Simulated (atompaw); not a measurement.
Plane-wave convergence, PAW (atompaw) potential for C

atompaw 4.2.0.5 input, output lines left out:

```
C 6
GGA-PBESOL loggrid 1500 logderivrange -3 5 201
2 2 0 0 0 0
2 1 1.75
0 0 0
c
v
v
1
1.60 1.20 1.45 1.20
y
-0.8
n
y
0.5
n
custom rrkj vanderbiltortho sinc
2 0 troulliermartins
1.60
1.40
1.60
1.60
```

The pseudo-atom Hamiltonian at the reference potential is diagonalised in spherical Bessel functions j_l(qr) that vanish at 20 bohr, with q² up to the cutoff. All-electron valence levels (Ry): 2s -1.2008, 2p -0.5756.

Task: How do the lowest levels (Ry) of each channel move with the cutoff, and are there ghosts?

Result:

```json
{"cutoff (Ry)": "8", "s #1": "-1.1859", "s #2": "-0.0804", "p #1": "-0.3573", "p #2": "-0.0088", "d #1": "0.0305", "f #1": "0.0798", "Σ f·Δε (mRy)": "411.8"}
{"cutoff (Ry)": "12", "s #1": "-1.1987", "s #2": "-0.0804", "p #1": "-0.4647", "p #2": "-0.0144", "d #1": "0.0305", "f #1": "0.0798", "Σ f·Δε (mRy)": "198.4"}
{"cutoff (Ry)": "18", "s #1": "-1.2006", "s #2": "-0.0805", "p #1": "-0.5528", "p #2": "-0.0184", "d #1": "0.0305", "f #1": "0.0798", "Σ f·Δε (mRy)": "40.3"}
{"cutoff (Ry)": "21", "s #1": "-1.2007", "s #2": "-0.0805", "p #1": "-0.5666", "p #2": "-0.0190", "d #1": "0.0305", "f #1": "0.0798", "Σ f·Δε (mRy)": "16.0"}
{"cutoff (Ry)": "30", "s #1": "-1.2008", "s #2": "-0.0805", "p #1": "-0.5754", "p #2": "-0.0194", "d #1": "0.0305", "f #1": "0.0798", "Σ f·Δε (mRy)": "0.4"}
{"cutoff (Ry)": "40", "s #1": "-1.2008", "s #2": "-0.0805", "p #1": "-0.5755", "p #2": "-0.0194", "d #1": "0.0305", "f #1": "0.0798", "Σ f·Δε (mRy)": "0.3"}
{"cutoff (Ry)": "400", "s #1": "-1.2008", "s #2": "-0.0805", "p #1": "-0.5756", "p #2": "-0.0194", "d #1": "0.0305", "f #1": "0.0798", "Σ f·Δε (mRy)": "0.0"}
```

Result: no extra level below or beside the all-electron valence levels (s, p, d, f tested); 10 mRy is reached at 25 Ry and 1 mRy at 30 Ry.

Timing: the atompaw run behind this took 0.63 s (wall time) on one thread (processor not recorded).
